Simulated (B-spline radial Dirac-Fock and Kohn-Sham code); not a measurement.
**Scattering functions of Tl⁷⁸⁺**

System: thallium as Tl⁷⁸⁺, [He] 2s1.

Model: configuration-average Dirac-Fock orbitals. Program: a radial finite-basis atomic code. f₀ is the Fourier transform of the spherical electron density, S the Waller-Hartree incoherent function, and s = sin θ/λ.

```
s (Å⁻¹)     f₀      S
      0  3.000  0.000
   0.04  3.000  0.000
   0.05  3.000  0.000
   0.06  3.000  0.000
   0.08  3.000  0.001
    0.1  3.000  0.001
   0.12  2.999  0.001
   0.15  2.999  0.002
   0.18  2.999  0.003
   0.23  2.998  0.005
   0.28  2.997  0.007
   0.35  2.995  0.010
   0.43  2.992  0.016
   0.54  2.988  0.025
   0.67  2.981  0.038
   0.83  2.971  0.057
   1.03  2.956  0.087
   1.27  2.933  0.130
   1.58  2.898  0.196
   1.96  2.846  0.289
   2.43  2.772  0.417
   3.01  2.667  0.583
   3.73  2.524  0.783
```

f₀ starts at the number of electrons, 3. The sum of ⟨r²⟩ over the electrons is 0.005790 bohr².

Values without a named source are computed, but for edge energies of neutral atoms, which are taken from tables.
